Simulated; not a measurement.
Intended: C₃H₃ (SMILES C#C[CH2]), doublet (typed; the unrestricted solution is spin-contaminated), geometry from GFN2-xTB, CCSD/6-31G*.

Here is a job for the program.
Input:
```yaml
crystal:
  periodic: [false, false, false]
  atoms:
    - {symbol: C, position_ang: [0.00218690, 0.01895811, 0.20860664]}
    - {symbol: C, position_ang: [0.02624215, 0.22749047, 2.50320317]}
    - {symbol: C, position_ang: [-0.02448480, -0.21225627, -2.33557289]}
    - {symbol: H, position_ang: [0.04692479, 0.40678617, 4.47609302]}
    - {symbol: H, position_ang: [1.70502025, -0.46402576, -3.37063769]}
    - {symbol: H, position_ang: [-1.77561055, -0.14791429, -3.36287688]}
basis:
  gaussian:
    orbitals: 6-31G*
magnetization: {spin_polarized: true, initial_magnetization: 1}
correlation: {method: ccsd}
```

Output, abridged:

```
Functional definition: HF
526 factors; integrals over basis functions are off by at most 2.8e-4 eV
mean field evaluation 1: about -3105.7622 eV, gradient 1.3e1 eV
mean field evaluation 2: about -3105.7656 eV, gradient 1.3e1 eV
mean field evaluation 4: about -3108.1438 eV, gradient 5.1e0 eV
mean field evaluation 8: about -3108.5233 eV, gradient 1.6e0 eV
mean field evaluation 16: about -3114.8786 eV, gradient 7.5e-2 eV
mean field evaluation 32: about -3116.4462 eV, gradient 6.3e-2 eV
mean field evaluation 64: about -3116.5529 eV, gradient 4.7e0 eV
mean field evaluation 96: about -3108.4695 eV, gradient 3.5e0 eV
mean field evaluation 128: about -3108.5437 eV, gradient 5.9e-6 eV
mean field evaluation 160: about -3116.5465 eV, gradient 2.3e-4 eV
mean field evaluation 192: about -3116.4544 eV, gradient 5.4e-5 eV
mean field evaluation 224: about -3115.9601 eV, gradient 1.9e-2 eV
mean field evaluation 256: about -3116.7064 eV, gradient 1.1e-5 eV
mean field evaluation 288: about -3117.1649 eV, gradient 6.4e-1 eV
mean field evaluation 320: about -3116.9038 eV, gradient 5.1e-1 eV
mean field evaluation 352: about -3117.1673 eV, gradient 3.0e-2 eV
mean field evaluation 384: about -3117.1678 eV, gradient 5.0e-4 eV
mean field evaluation 416: about -3117.1672 eV, gradient 1.9e-1 eV
mean field evaluation 448: about -3117.1677 eV, gradient 9.3e-2 eV
mean field evaluation 480: about -3116.7096 eV, gradient 2.0e-1 eV
mean field evaluation 512: about -3117.1654 eV, gradient 1.3e-1 eV
mean field evaluation 544: about -3112.2275 eV, gradient 7.0e0 eV
mean field evaluation 576: about -3116.8504 eV, gradient 4.7e-2 eV
mean field evaluation 608: about -3117.1660 eV, gradient 2.6e-3 eV
mean field evaluation 640: about -3116.1394 eV, gradient 8.7e-4 eV
mean field evaluation 672: about -3116.8575 eV, gradient 4.0e-1 eV
mean field evaluation 704: about -3115.7311 eV, gradient 2.0e-1 eV
mean field evaluation 736: about -3116.0647 eV, gradient 8.5e-3 eV
mean field evaluation 768: about -3115.9789 eV, gradient 1.6e-4 eV
mean field evaluation 800: about -3116.0052 eV, gradient 1.4e-2 eV
mean field evaluation 832: about -3115.5877 eV, gradient 5.5e-2 eV
mean field evaluation 864: about -3115.9336 eV, gradient 1.7e-3 eV
mean field evaluation 896: about -3115.6532 eV, gradient 2.3e0 eV
mean field evaluation 928: about -3115.7097 eV, gradient 1.0e-2 eV
mean field evaluation 960: about -3115.5337 eV, gradient 3.6e-3 eV
mean field evaluation 992: about -3115.6516 eV, gradient 2.7e-3 eV
[...]
determinant -3117.16775181 eV, -114.5538019867 hartree, with singles and doubles -3124.68033301 eV, -114.8298842539 hartree
determinant -3117.16599153 eV, -114.5537372976 hartree, with singles and doubles -3124.67604254 eV, -114.8297265819 hartree
determinant -3117.12010465 eV, -114.5520509861 hartree, with singles and doubles -3124.26909450 eV, -114.8147715172 hartree
determinant -3116.90280178 eV, -114.5440652527 hartree, with singles and doubles -3124.16563232 eV, -114.8109693521 hartree
determinant -3116.85984589 eV, -114.5424866530 hartree, with singles and doubles -3124.19657694 eV, -114.8121065461 hartree
determinant -3116.85490285 eV, -114.5423049997 hartree, with singles and doubles -3124.14894531 eV, -114.8103561160 hartree
determinant -3116.81458606 eV, -114.5408233849 hartree, with singles and doubles -3124.22943998 eV, -114.8133142406 hartree
determinant -3116.79931001 eV, -114.5402620002 hartree, with singles and doubles -3124.13521085 eV, -114.8098513839 hartree
determinant -3116.79442773 eV, -114.5400825798 hartree, with singles and doubles -3124.08576836 eV, -114.8080344059 hartree
determinant -3116.54646350 eV, -114.5309700625 hartree, with singles and doubles -3124.33827127 eV, -114.8173137168 hartree
determinant -3116.45443674 eV, -114.5275881414 hartree, with singles and doubles -3124.26344731 eV, -114.8145639868 hartree
determinant -3116.10415614 eV, -114.5147155667 hartree, with singles and doubles -3124.20863139 eV, -114.8125495388 hartree
determinant -3116.06465812 eV, -114.5132640416 hartree, with singles and doubles -3124.20072148 eV, -114.8122588550 hartree
determinant -3108.54374125 eV, -114.2368754442 hartree, with singles and doubles -3122.94759168 eV, -114.7662071842 hartree
3 core orbitals not correlated
reference -3117.16775181 eV, -114.5538019867 hartree; 8, 7 occupied and 40, 41 virtual orbitals, 526 factors
second order -4.89800169 eV of doubles, -0.00000000 eV of singles
cycle   1  -7.51258634 eV  change   -5.1e-6 eV  update   3.6e-6
cycle   2  -7.51259071 eV  change   -4.4e-6 eV  update   3.1e-6
cycle   3  -7.51260610 eV  change   -1.5e-5 eV  update   2.7e-6
cycle   4  -7.51261175 eV  change   -5.7e-6 eV  update   1.5e-6
cycle   5  -7.51261616 eV  change   -4.4e-6 eV  update   1.1e-6
Total energy: -3124.68036797 eV, -114.8298855384 hartree
```

Problem. Diagnose this run.

Solution. Coordinates in bohr were typed under position_ang. The run ends without an error, but with the wrong result: -114.82989 Eh against -115.62309 Eh for the correct input (497.7 kcal/mol). Signs: <S^2> 4.09 in place of 0.97. Mend: convert them to ångström.
Input:
```diff
   atoms:
-    - {symbol: C, position_ang: [0.00218690, 0.01895811, 0.20860664]}
-    - {symbol: C, position_ang: [0.02624215, 0.22749047, 2.50320317]}
-    - {symbol: C, position_ang: [-0.02448480, -0.21225627, -2.33557289]}
-    - {symbol: H, position_ang: [0.04692479, 0.40678617, 4.47609302]}
-    - {symbol: H, position_ang: [1.70502025, -0.46402576, -3.37063769]}
-    - {symbol: H, position_ang: [-1.77561055, -0.14791429, -3.36287688]}
+    - {symbol: C, position_ang: [0.00115726, 0.01003220, 0.11038988]}
+    - {symbol: C, position_ang: [0.01388675, 0.12038277, 1.32463807]}
+    - {symbol: C, position_ang: [-0.01295680, -0.11232118, -1.23593195]}
+    - {symbol: H, position_ang: [0.02483153, 0.21526197, 2.36864642]}
+    - {symbol: H, position_ang: [0.90225786, -0.24555186, -1.78366465]}
+    - {symbol: H, position_ang: [-0.93961264, -0.07827287, -1.77955781]}
 basis:
```
